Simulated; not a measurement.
Reactions of `[S]=[Mo](=[S])([Cl])[Cl]`.

Computed with an electronic-structure code on PBE0-D4/def2-TZVP structures; ΔE is electronic, products minus reactants. CCSD(T)/CBS adds triple-zeta CCSD(T) − MP2 to the extrapolated MP2 energy (def2 sets, frozen cores). This one scheme is used for every species. DFT in def2-TZVPP. def2 core potentials past Kr. For Mo outer-core shells are correlated without core-valence functions, which leaves a few kJ/mol of doubt a bond. Each species was taken in one conformer, which may not be the lowest.

| reaction | PBE-D4 (kcal/mol) | LDA (SPW92) (kcal/mol) | CCSD(T)/CBS(def2) (kcal/mol) |
| --- | --- | --- | --- |
| `[S]=[Mo](=[S])([Cl])[Cl]` + NH₃ → `[NH2][Mo](=[S])(=[S])[Cl]` + HCl | 11.0 | 9.3 | 11.2 |
| `[S]=[Mo](=[S])([Cl])[Cl]` + CH₄ → `[CH3][Mo](=[S])(=[S])[Cl]` + HCl | 33.5 | 32.7 | 31.4 |
| `[S]=[Mo](=[S])([Cl])[Cl]` + H–F → `[F][Mo](=[S])(=[S])[Cl]` + HCl | 2.9 | 3.0 | 6.6 |
| `[S]=[Mo](=[S])([Cl])[Cl]` + H₂O → `[OH][Mo](=[S])(=[S])[Cl]` + HCl | 7.4 | 6.3 | 9.7 |

Largest T1 diagnostic: 0.025, for `[CH3][Mo](=[S])(=[S])[Cl]`, so its coupled-cluster energy is less sure.

Wall times of runs on species here (2 to 8 atoms): PBE-D4/def2-TZVPP single point (10 runs), 0.2 to 4 s each; CCSD(T)/def2-TZVPP single point (10 runs), 0.25 s to 5.5 min each. They ran on 2 to 4 threads of various AMD EPYC, Arm Neoverse and Intel Xeon processors (where recorded). Some hosts were shared, so the times are rough. The program was a development build.
